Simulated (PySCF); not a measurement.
# Heavy-atom effects in SMILES [O]=[W](=[O])([Br])[Br], Br₂O₂W

Bonds: W1-O2 1.692 Å, W1-O3 1.692 Å, W1-Br4 2.412 Å, W1-Br5 2.407 Å.

Method: GIAO shieldings at PBE0/pcSseg-1 (x2c-TZVPall-2c with s functions decontracted on Br, x2c-TZVPall-2c with s functions decontracted on W), isolated molecule, Gaussian nuclear model, structure from PBE0-D3(BJ)/def2-SVP; PySCF 2.14 with density-fitted X2C routines.

Equivalent atoms are averaged.

Isotropic shieldings, scalar-relativistic X2C:
```csv
atoms,σ (ppm)
W1,151
Br4/Br5,1926
O2/O3,-623.3
```

Q: What does spin–orbit coupling add to each value?

A: 
```csv
atoms,place against the nearest atom past Zn,spin change,"σ, full (ppm)"
W1,itself,+3440,3590
Br4/Br5,itself,+362,2288
O2/O3,bonded,-2.7,-626.1
```

Spin change: spin–orbit X2C less spin-free X2C; at a heavy nucleus it also holds the spin-dependent field terms, which shield all compounds of the element alike (a few ppm at F already).

Q: How much does spin–orbit coupling lower the total energy, and what happens to the HOMO–LUMO gap?

A: With screened-nuclear spin–orbit coupling the energy falls by 327.5 eV, nearly all of it in the cores of the heavy atoms; the gap goes from 5.87 to 5.70 eV.

Cost: of two timed runs behind this (inputs of 5 atoms), the shorter took 3 min of wall time and the longer 14 min, on one thread of Arm Neoverse V1. The hosts were shared with other jobs, which can slow a run.
